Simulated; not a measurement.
Isoelectronic series with 19 electrons, all held in the configuration [Ar] 4s1, which need not be the ground one along the series. All-electron calculation, scalar-relativistic Kohn-Sham, BLYP, spin-unpolarised, spherical densities, point nucleus. Program: a radial shooting solver on a logarithmic mesh with Libxc functionals. Total energies (hartree) and mean radii <r> (bohr):

| ion | E (hartree) | 4s | 3p | 3s | 2p |
|---|---|---|---|---|---|
| K | -602.31021 | 4.924 | 1.438 | 1.268 | 0.3506 |
| Co8+ | -1369.78699 | 1.566 | 0.7175 | 0.7091 | 0.2246 |
| Br16+ | -2468.68917 | 1.001 | 0.4853 | 0.4921 | 0.1644 |
| Tc24+ | -3909.21032 | 0.7378 | 0.3668 | 0.3755 | 0.1292 |
| Sb32+ | -5705.85323 | 0.5830 | 0.2943 | 0.3022 | 0.1060 |
| Pr40+ | -7877.8915 | 0.4800 | 0.2451 | 0.2514 | 0.08957 |
| Ho48+ | -10450.5496 | 0.4061 | 0.2094 | 0.2139 | 0.07725 |
| Re56+ | -13456.8978 | 0.3500 | 0.1823 | 0.1848 | 0.06766 |
| Bi64+ | -16940.9060 | 0.3057 | 0.1608 | 0.1614 | 0.05995 |
| Pa72+ | -20962.6047 | 0.2694 | 0.1435 | 0.1420 | 0.05360 |
| Es80+ | -25607.4403 | 0.2389 | 0.1290 | 0.1255 | 0.04827 |
| Bh88+ | -31004.9992 | 0.2124 | 0.1168 | 0.1109 | 0.04372 |
| Mc96+ | -37372.2532 | 0.1888 | 0.1064 | 0.09763 | 0.03977 |

Cost: 13 timed runs behind this took 0.09 to 0.13 s of wall time each (median 0.11 s), on one thread (processor not recorded).
